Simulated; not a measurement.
Input (r2SCAN/def2-TZVP):

Input:
```yaml
crystal:
  periodic: [false, false, false]
  atoms:
    - {symbol: Mg, position_ang: [-0.68723302, -0.39657879, -0.55185533]}
    - {symbol: C, position_ang: [0.82702117, 0.47724577, 0.66410668]}
    - {symbol: H, position_ang: [1.35091169, -0.29807269, 1.22862997]}
    - {symbol: H, position_ang: [0.38288599, 1.18534381, 1.36810077]}
    - {symbol: H, position_ang: [1.55087151, 1.00819971, 0.04089311]}
basis:
  gaussian:
    orbitals: def2-TZVP
hamiltonian:
  xc: {name: r2SCAN}
magnetization: {spin_polarized: true, initial_magnetization: 1}
relax: {f_tol: 0.003, max_steps: 100}
```

End of the output:

```
600 factors; their error is unknown
mean field: 0.24 GiB planned
mean field -6528.20220195 eV, -239.9070059472 hartree, gradient 2.4e-5 eV, S^2 0.755386; 0 other end points of the search recorded, 0 dependent functions left out
the calculation of the forces begins
reference -6528.20222369 eV, -239.9070067464 hartree; 11, 10 occupied and 70, 71 virtual orbitals, 600 factors
relax step   2: F+E_penalty+E_count = -6528.20220195 eV  Δ(F+E_penalty+E_count) = -1.062e-3 eV  max|allowed force component| = 7.550e-2 eV/Å  Δτ_max = 0.0059 Å  (35 SCF iters, accepted)
these checks for a lower state are left out or cut short: starts, cluster_reference, orbital_swaps, neighbouring_geometries, increment
integrals: 0.02 GiB planned
600 factors; their error is unknown
mean field: 0.24 GiB planned
mean field evaluation 32: about -6528.2025 eV, gradient 2.3e-5 eV
mean field -6528.20246701 eV, -239.9070156882 hartree, gradient 2.3e-5 eV, S^2 0.755198; 0 other end points of the search recorded, 0 dependent functions left out
the calculation of the forces begins
reference -6528.20248874 eV, -239.9070164865 hartree; 11, 10 occupied and 70, 71 virtual orbitals, 600 factors
relax step   3: F+E_penalty+E_count = -6528.20246701 eV  Δ(F+E_penalty+E_count) = -2.651e-4 eV  max|allowed force component| = 1.118e-2 eV/Å  Δτ_max = 0.0047 Å  (35 SCF iters, accepted)
these checks for a lower state are left out or cut short: starts, cluster_reference, orbital_swaps, neighbouring_geometries, increment
integrals: 0.02 GiB planned
600 factors; their error is unknown
mean field: 0.24 GiB planned
mean field -6528.20248463 eV, -239.9070163356 hartree, gradient 2.2e-5 eV, S^2 0.755214; 0 other end points of the search recorded, 0 dependent functions left out
the calculation of the forces begins
reference -6528.20250635 eV, -239.9070171338 hartree; 11, 10 occupied and 70, 71 virtual orbitals, 600 factors
relax step   4: F+E_penalty+E_count = -6528.20248463 eV  Δ(F+E_penalty+E_count) = -1.762e-5 eV  max|allowed force component| = 3.096e-3 eV/Å  Δτ_max = 0.0023 Å  (29 SCF iters, accepted)
these checks for a lower state are left out or cut short: starts, cluster_reference, orbital_swaps, neighbouring_geometries, increment
integrals: 0.02 GiB planned
600 factors; their error is unknown
mean field: 0.24 GiB planned
mean field -6528.20248743 eV, -239.9070164384 hartree, gradient 8.6e-5 eV, S^2 0.755218; 0 other end points of the search recorded, 0 dependent functions left out
the calculation of the forces begins
reference -6528.20250915 eV, -239.9070172366 hartree; 11, 10 occupied and 70, 71 virtual orbitals, 600 factors
relax step   5: F+E_penalty+E_count = -6528.20248743 eV  Δ(F+E_penalty+E_count) = -2.796e-6 eV  max|allowed force component| = 4.768e-4 eV/Å  Δτ_max = 0.0006 Å  (25 SCF iters, accepted)
integrals: 0.02 GiB planned
600 factors; their error is unknown
mean field: 0.24 GiB planned
mean field evaluation 64: about -6528.2025 eV, gradient 8.9e-5 eV
mean field -6528.20248743 eV, -239.9070164384 hartree, gradient 8.6e-5 eV, S^2 0.755218; 1 other end points of the search recorded, 0 dependent functions left out
the calculation of the forces begins
reference -6528.20250915 eV, -239.9070172366 hartree; 11, 10 occupied and 70, 71 virtual orbitals, 600 factors
Total energy: -6528.20250915 eV, -239.9070172366 hartree
Atom 0 at    -0.686560    -0.396201    -0.551314 Å, force    -0.000017    -0.000009    -0.000014 eV/Å
Atom 1 at     0.819542     0.472938     0.658100 Å, force    -0.000477    -0.000272    -0.000383 eV/Å
Atom 2 at     1.352336    -0.293740     1.229305 Å, force     0.000177     0.000053     0.000149 eV/Å
Atom 3 at     0.387478     1.184854     1.368335 Å, force     0.000134     0.000117     0.000152 eV/Å
Atom 4 at     1.551661     1.008287     0.045449 Å, force     0.000183     0.000110     0.000096 eV/Å
Dipole moment:    -0.119681    -0.069063    -0.096105 e Å
```

It need not be the lowest isomer of its formula.
